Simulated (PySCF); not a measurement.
**Static response to an electric field**

Compound: Ni(CO)4, C₄NiO₄ (singlet state).
Cartesian coordinates in Å at the PBE0-D3(BJ)/def2-SVP level; atoms count from 1:
```
atom  x, y, z in Å
Ni1   -0.010    0.001    0.009
C2    -0.015   -0.018    1.820
O3    -0.008   -0.029    2.958
C4     1.699    0.000   -0.583
O5     2.773   -0.002   -0.958
C6    -0.847    1.489   -0.596
O7    -1.366    2.424   -0.984
C8    -0.853   -1.470   -0.628
O9    -1.373   -2.395   -1.037
```

Level: CAM-B3LYP/def2-SVPD (PySCF), static field, nuclei fixed, core orbitals frozen in the response. The polarisability tensor in these axes (au):

```
x   84.23 -0.07  0.22
y   -0.07 84.64  0.04
z    0.22  0.04 84.89
```

Q: What are the eigenvalues, a third of the trace, and Δα (Δα² = ½Σ(αi − αj)² over the three pairs)?

A: Principal values 84.15, 84.65 and 84.95 au; mean 84.59 au = 12.53 Å³ = 13.95 × 10⁻⁴⁰ C²·m²/J; Δα = 0.70 au (1 % of the mean).

Q: What is the dipole moment?

A: 0.01 D at this geometry.

Q: What molar refraction does this α imply?

A: Lorentz–Lorenz: R = (4π/3)N_A α = 2.5225 cm³/(mol·Å³) × 12.53 Å³ = 31.6 cm³/mol, in the limit of long wavelengths.

Q: What would n − 1 = 2πNα be for an ideal gas of these molecules at 273.15 K and 1 atm, electronic part alone?

A: N = p/kT = 2.6868 × 10¹⁹ cm⁻³, so n − 1 = 2π × N × 12.53 × 10⁻²⁴ cm³ = 2116 × 10⁻⁶ at long wavelengths.

Q: Find the Langevin capture rate constant for NO+ (29.998 u) meeting this molecule (169.915 u), k = 2.342 × 10⁻⁹ cm³/s × √(α in Å³ / reduced mass in u).

A: The reduced mass is 25.50 u, so k = 1.64 × 10⁻⁹ cm³/s.

Q: What are the principal values of the traceless quadrupole moment, Θ = ½Σq(3rr − r²1), about the centre of nuclear charge?

A: -0.09, -0.01, 0.10 D·Å. The electronic extent ⟨r²⟩ about the same centre is 1407 bohr², a root-mean-square distance of 2.17 Å for the 84 electrons.

Isolated species at its PBE0-D3(BJ)/def2-SVP geometry, gas phase.

These values come from a run that also computed excited states. Cost: about 2.3 min of CPU time on one thread; the machine was shared, so the figure is rough.
